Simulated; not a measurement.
Effect of the nuclear size on neutral oganesson, [Rn] 5f14 6d10 7s2 7p6. Method: Dirac Kohn-Sham, LDA (Slater exchange, Perdew-Wang correlation), spin-unpolarised, spherical densities, finite nucleus; Fermi nuclear charge, rms radius 6.14 fm; computed with a radial shooting solver on a logarithmic mesh with Libxc functionals. The rms radius is varied about that value; shifts are against it.

rms radius (fm)  total energy shift (eV)  density at nucleus (e/bohr^3)  1s1/2 shift (meV)  2s1/2 shift (meV)  6s1/2 shift (meV)  6p1/2 shift (meV)  7s1/2 shift (meV)  7p1/2 shift (meV)  7p3/2 shift (meV)
5.356                              -1200                      7.024e+07            -412000             -94900               -552               -107              -96.2              -12.8               3.66
5.5401                              -917                      6.774e+07            -314000             -72400               -421              -81.8              -73.4              -9.80               2.80
6.1352                                 0                      6.072e+07              0.000              0.000              0.000              0.000              0.000              0.000              0.000
6.5524                               639                      5.658e+07             219000              50400                293               57.3               51.0               6.87              -1.96
7.3377                              1840                       5.01e+07             630000             144000                839                165                146               19.8              -5.64

Slopes of the eigenvalues against <r^2> in GHz/fm^2, as finite differences over the two radii next to the reference (eigenvalue slopes, not the field-shift constants of lines): 1s1/2 1.05e+07, 2s1/2 2420000, 6s1/2 14100, 6p1/2 2750, 7s1/2 2460, 7p1/2 329, 7p3/2 -94.0.

Cost: 5 timed runs behind this took 0.17 to 0.18 s of wall time each (median 0.17 s), on one thread (processor not recorded).
